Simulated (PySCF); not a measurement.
Br₂Zn (SMILES [Br][Zn][Br]), singlet, geometry from GFN2-xTB (such geometries of metal compounds can be far from the true shape).

Input for PySCF:
```python
from pyscf import gto, scf

mol = gto.Mole()
mol.atom = '''
    Zn   -0.00812161   -0.01195013   -0.01326557
    Br   -0.24664341    1.76351145   -1.42520509
    Br    0.25360479   -1.75326848    1.43657557
'''
mol.basis = 'sto-3g'
mol.verbose = 3
mol.build()

mf = scf.RHF(mol)
mf.kernel()
```

Problem. Give the Mulliken (on the basis functions themselves) charges in atom order at the level HF/STO-3G run with PySCF.

Solution. Zn1 0.64, Br2 -0.32, Br3 -0.32

Problem. What is the computed HOMO energy (HF/STO-3G)?

Solution. -5.34 eV
